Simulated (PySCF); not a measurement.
Structure problem from calculated spectra and properties.

Formula: C4H8N2Si2.

* NMR, other nuclei: isotropic shieldings of nuclei other than C and H, by class: -17 (1 N), 226 (1 N), 395 (2 Si) ppm [GIAO PBE0/pcSseg-1]
* Triplet: lowest triplet excitation (Tamm–Dancoff): 4.28 eV [TDA CAM-B3LYP/def2-SVPD]
* Polarisability: 105.2 au [CAM-B3LYP/def2-SVPD]
* Dipole: 5.05 D [CAM-B3LYP/def2-SVPD]
* UV, first state: lowest singlet excitation: 5.75 eV (216 nm, f = 0.004) [TDDFT CAM-B3LYP/def2-SVPD]
* Rotational structure: rotational constants A, B, C: 2.229, 0.961, 0.749 GHz [GFN2-xTB]
* 13C NMR: chemical shifts (computed TMS as zero) by class: 128.8 (1 C), 127.2 (1 C), 70.6 (1 C), 7.0 (1 C) ppm [GIAO PBE0/pcSseg-1]
* 1H NMR: chemical shifts (computed TMS as zero) by class: 5.30 (1 H), 4.90 (6 H), 2.19 (1 H) ppm [GIAO PBE0/pcSseg-1]
* UV, strongest line: among the 8 lowest singlet transitions: S2 at 6.01 eV (206 nm, f = 0.201) [TDDFT CAM-B3LYP/def2-SVPD]

Electronic properties: PySCF, gas phase, density fitting. Levels stand in brackets. Isolated species at its GFN2-xTB geometry (one conformer only). NMR classes are plain means over equivalent atoms (diastereotopic ones count apart unless rotation or inversion swaps them), as if these changed places fast.

Problem. Give a SMILES that accounts for the data.

Solution. Numbering: `[N:1]#[C:2][C@@H:3]1[CH:4]=[C:5]1[N:6]([SiH3:7])[SiH3:8]`. Its formula, C4H8N2Si2, gives 4 degrees of unsaturation: 1 ring and 3 π bonds in the structure found. 4 carbons fall into 4 classes; from least to most shielded: nitrile carbon [C2] (128.8 ppm), vinylic carbon bearing nitrogen [C5] (127.2 ppm), alkene CH carbon [C4] (70.6 ppm), sp3 carbon next to a nitrile [C3] (7.0 ppm). Hydrogen classes from least to most shielded: 1 H on an alkene CH carbon, C4 (5.30 ppm), 6 H on 2 SiH3 silicons, Si7/Si8 (4.90 ppm, a mean of values up to 0.6 ppm apart in this geometry), 1 H on an sp3 carbon next to a nitrile, C3 (2.19 ppm). The other shieldings belong to: -17 ppm, nitrile nitrogen [N1]; 226 ppm, nitrogen bridging silicon atoms [N6]; 395 ppm, SiH3 silicon [Si7/Si8]. The optimised geometry has point group C1 and is an asymmetric top. Structure: `[C@H]1(C=C1N([SiH3])[SiH3])C#N`. Computed isomers that give other values at the same levels: `C[SiH2]C([SiH3])(C#N)C#N` (13C chemical shifts (computed TMS as zero) by class: 119.5 (2 C), -5.5 (1 C), -7.2 (1 C) ppm); `C#C[Si@]([SiH3])(C#N)NC` (13C chemical shifts (computed TMS as zero) by class: 124.6 (1 C), 103.8 (1 C), 89.1 (1 C), 33.0 (1 C) ppm); `C#C[Si@@H](CC#N)[SiH2]N` (13C chemical shifts (computed TMS as zero) by class: 127.4 (1 C), 107.4 (1 C), 85.9 (1 C), 1.3 (1 C) ppm). The assignments are read from this structure; whether some other isomer fits the data as well wasn't checked. The mirror image fits equally.

The values belong to the conformer `[N:1]#[C:2][C@@H:3]1[CH:4]=[C:5]1[N:6]([SiH3:7])[SiH3:8]`: C4–C5–N6–Si7 3°.

Wall-clock times with 16 atoms in the input: PBE0/pcSseg-1 NMR shielding (4 runs), 49 to 70 s each; TDDFT CAM-B3LYP/def2-SVPD, 1.9 min. They ran on one thread of Arm Neoverse N1 or Arm Neoverse V1. Each time covers all that its run computed. The hosts were shared with other jobs.
